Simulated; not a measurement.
`[SiH3]BB1CC1` + `[OH][Cd][Cl]` → `[SiH3][O][Cd][Cl]` + `BB1CC1`  (cleavage of the Si–B bond)

Isolated molecules relaxed with PBE0-D4/def2-TZVP; ΔE leaves out vibrations. CBS: MP2 limit from def2 TZ/QZ plus the TZ coupled-cluster correction, frozen cores. DFT in def2-TZVPP. B3LYP here is the variant with VWN-RPA as its local correlation; programs differ in this. def2 core potentials past Kr. For Cd outer-core shells are correlated without core-valence functions, which leaves a few kJ/mol of doubt a bond. One conformer a species, not always the lowest.

(1) Is it downhill or uphill in electronic energy at CCSD(T)/CBS, and by how much? (An estimate is asked.)

(2) What do these levels give: B2PLYP, r2SCAN, B3LYP, HF/def2-TZVPP, HF/def2-QZVPP, HF/CBS(def2)? (Estimate.)

Largest T1 diagnostic among the species: 0.016.

## Answers

(1) The program gave: Downhill: ΔE = -25.0 kcal/mol.

(2) The calculation gave: B2PLYP -26.4, r2SCAN -22.8, B3LYP -25.2, HF/def2-TZVPP -35.1, HF/def2-QZVPP -35.3, HF/CBS(def2) -35.3 kcal/mol.

From PBE to PBE0 (25 % exact exchange), in def2-TZVPP and without D4, ΔE moves by −3.4 kcal/mol. In def2-TZVPP, CCSD(T) changes the Hartree–Fock value by +9.4 kcal/mol (the triples alone add +1.4 kcal/mol) and MP2 changes it by +7.8 kcal/mol.

Wall-clock times of runs on species here (4 to 13 atoms): PBE0-D4/def2-TZVPP single point (4 runs), 1.9 to 3 s each; CCSD(T)/def2-TZVPP single point (4 runs), 17 s to 2.7 min each. They ran on 2 to 4 threads of various AMD EPYC and Arm Neoverse processors (where recorded). Some hosts were shared, so the times are rough. The program was a development build.
